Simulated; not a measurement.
Correlation energies from several functionals, in hartree. Species: Fm40+ [Kr] 4d10 4f14; Mg [Ne] 3s2; Lr3+ [Rn] 5f14; P [Ne] 3s2 3p3. Calculated with a radial shooting solver on a logarithmic mesh with Libxc functionals: non-relativistic Kohn-Sham, PBE, spin-polarised, spherical densities, point nucleus. Every spin shell is full or empty, so the densities are truly spherical. Functionals are evaluated on that one density, not self-consistently.

functional,Fm40+,Mg,Lr3+,P
PW92,-7.5583,-0.88764,-10.980,-1.1127
PZ,-7.5827,-0.88505,-10.994,-1.1079
Wigner,-3.3383,-0.60477,-5.4642,-0.68831
Chachiyo,-7.5095,-0.87049,-10.871,-1.0902
LYP,-3.5117,-0.46060,-5.6298,-0.56727
P86,-4.8736,-0.46327,-7.4004,-0.59554
AM05,-7.1491,-0.79815,-10.408,-1.0070
OP (B88),-3.5277,-0.44382,-5.5637,-0.54324
TPSS,-4.1423,-0.41362,-6.6163,-0.53001
r2SCAN,-4.1232,-0.41384,-6.6789,-0.52818
Tao-Mo,-4.0606,-0.36884,-6.5038,-0.47855

Timing: 4 timed runs behind this took 0.2 to 0.49 s of wall time each, on one thread (processor not recorded).
